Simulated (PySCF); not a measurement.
C$_{6}$H$_{13}$O, charge -1, singlet, geometry from GFN2-xTB (a state made from the parent by changing its charge). Base run: PySCF with DF-MN15/6-31G*.

Input for PySCF:
```python
from pyscf import gto, scf, dft

mol = gto.M(
    atom='''
C    -1.662408    0.916128   -1.039192
C    -1.211647    0.736117    0.407845
C    -1.729489   -0.593522    0.948454
C     0.314845    0.756951    0.523209
C     1.072467   -0.282437   -0.414467
C     2.590804   -0.148921   -0.005698
O     0.627495   -1.511802   -0.402630
H    -1.313138    0.066667   -1.617263
H    -1.244543    1.828170   -1.465739
H    -2.751413    0.968433   -1.104346
H    -1.625879    1.573365    1.003719
H    -1.092680   -1.360775    0.490483
H    -2.778280   -0.753289    0.693409
H    -1.621695   -0.640519    2.032150
H     0.579669    0.530373    1.560956
H     0.686421    1.763490    0.291816
H     1.036492    0.204779   -1.458661
H     2.936931    0.885998   -0.065480
H     2.727325   -0.514268    1.011597
H     3.193399   -0.763898   -0.672505
''',
    basis='6-31g*',
    charge=-1,
    spin=0,
    verbose=4,
)

mf = dft.RKS(mol)
mf.xc = 'mn15'
mf = mf.density_fit(auxbasis='def2-universal-jkfit')
mf.kernel()
mf.analyze()
```

Variants of this job, named by their change:

```tsv
change	ΔE vs base (µEh)	grid points	electrons on the grid
base	0.0	226296	58.00022
grids.level = 1	581	68400	58.00048
grids.atom_grid = (75, 302)	-0.2	291688	58.00022
grids.level = 5	53.1	606872	57.99999
grids.level = 7	50.3	1257896	58.00000
grids.atom_grid = (30, 110)	-391	49272	58.00024
grids.level = 4	47.4	404112	58.00001
grids.becke_scheme = stratmann	-0.5	226296	58.00022
grids.prune = dft.gen_grid.treutler_prune	-8.9	193896	58.00024
grids.radi_method = delley	-0.5	244656	58.00023
grids.level = 2	2.1	148296	58.00021
```
